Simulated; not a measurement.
`C[CH](C)[Al]([CH3])[Br]` + `CCC(C)N` → `[CH3][Al]([NH2])[Br]` + `CCC(C)C(C)C`  (formal exchange of groups at the Al–C bond)

Program: an electronic-structure code. Geometries: PBE0-D4/def2-TZVP. ΔE: electronic, gas phase. CCSD(T)/CBS adds triple-zeta CCSD(T) − MP2 to the extrapolated MP2 energy (def2 sets, frozen cores). Functionals use def2-TZVPP. B3LYP here is the variant with VWN-RPA as its local correlation; programs differ in this. HSE06 is defined as in plane-wave codes. For Br outer-core shells are correlated without core-valence functions, which leaves a few kJ/mol of doubt a bond. Scalar relativity is left out up to krypton. One conformer a species, not always the lowest.

| level | ΔE (kJ/mol) | difference from CCSD(T)/CBS |
| --- | --- | --- |
| LDA (SPW92) | -135.6 | 9.1 |
| PBE-D4 | -128.1 | 16.6 |
| revPBE-D4 | -130.5 | 14.2 |
| BLYP-D4 | -134.5 | 10.2 |
| r2SCAN-D4 | -139.9 | 4.8 |
| B3LYP-D4 | -137.8 | 6.9 |
| r2SCANh-D4 | -140.6 | 4.1 |
| r2SCAN0-D4 | -141.6 | 3.1 |
| HSE06-D4 | -132.4 | 12.3 |
| CAM-B3LYP-D4 | -142.0 | 2.7 |
| ωB97X-V | -139.3 | 5.4 |
| ωB97M-V | -140.1 | 4.6 |
| B2PLYP | -139.8 | 4.9 |
| PBE-QIDH | -140.8 | 3.9 |
| PBE | -124.3 | 20.4 |
| revPBE | -118.7 | 26.0 |
| BLYP | -126.9 | 17.8 |
| r2SCAN | -138.5 | 6.2 |
| PBE0 | -129.9 | 14.8 |
| B3LYP | -132.5 | 12.2 |
| r2SCANh | -139.2 | 5.5 |
| r2SCAN0 | -140.2 | 4.5 |
| BHLYP | -139.5 | 5.2 |
| CAM-B3LYP | -138.9 | 5.8 |
| LC-ωPBE | -136.6 | 8.1 |
| RPA@PBE/def2-TZVPP | -139.9 | 4.8 |
| HF/def2-SVP | -132.4 | 12.3 |
| MP2/def2-SVP | -145.4 | -0.7 |
| CCSD/def2-SVP | -139.7 | 5.0 |
| CCSD(T)/def2-SVP | -139.7 | 5.0 |
| MP2/def2-TZVPP | -150.0 | -5.3 |
| SCS-MP2/def2-TZVPP | -146.9 | -2.2 |
| CCSD/def2-TZVPP | -144.7 | 0.0 |
| CCSD(T)/def2-TZVPP | -144.4 | 0.3 |
| HF/def2-QZVPP | -140.0 | 4.7 |
| MP2/def2-QZVPP | -150.4 | -5.7 |
| SCS-MP2/def2-QZVPP | -147.4 | -2.7 |
| HF/CBS(def2) | -140.1 | 4.6 |
| MP2/CBS(def2) | -150.3 | -5.6 |
| CCSD/CBS(def2) | -145.0 | -0.3 |
| CCSD(T)/CBS | -144.7 | 0 |

Largest T1 diagnostic among the species: 0.009.

At CCSD(T), def2-SVP lies +5.0 kJ/mol from the extrapolated value and def2-TZVPP +0.3 kJ/mol. Leaving LDA and LC-ωPBE aside and taking each functional with its dispersion term where it has one, the values, not all of them listed here, spread over 16.3 kJ/mol, from B97M-V to PBE-D4. LDA lies −11.2 kJ/mol from PBE without D4. In def2-TZVPP, CCSD(T) changes the Hartree–Fock value by −5.1 kJ/mol (the triples alone add +0.3 kJ/mol) and MP2 changes it by −10.7 kJ/mol.

CCSD(T)/CBS has its own doubt, a few kJ/mol and more with outer-core shells, so smaller differences from it don't rank the levels.

Wall times of runs on species here (9 to 23 atoms): HSE06-D4/def2-TZVPP single point (2 runs), 1.8 to 3.5 s each on 3 to 4 threads, plus one NVIDIA H100 GPU for one of the runs; CAM-B3LYP-D4/def2-TZVPP single point (4 runs), 1.8 to 6 s each on 3 to 4 threads, plus one NVIDIA H100 GPU for 2 of the runs; B97M-V/def2-TZVPP single point (4 runs), 3.8 to 11 s each on 3 to 4 threads, plus one NVIDIA H100 GPU for 2 of the runs; PBE0-D4/def2-TZVP vibrational analysis (3 runs), 62 s to 4 min each on 3 to 4 threads, plus one NVIDIA H100 GPU for one of the runs. The processor was Intel Xeon Platinum 8375C (where recorded). Some hosts and some GPUs were shared, and the program was a development build.
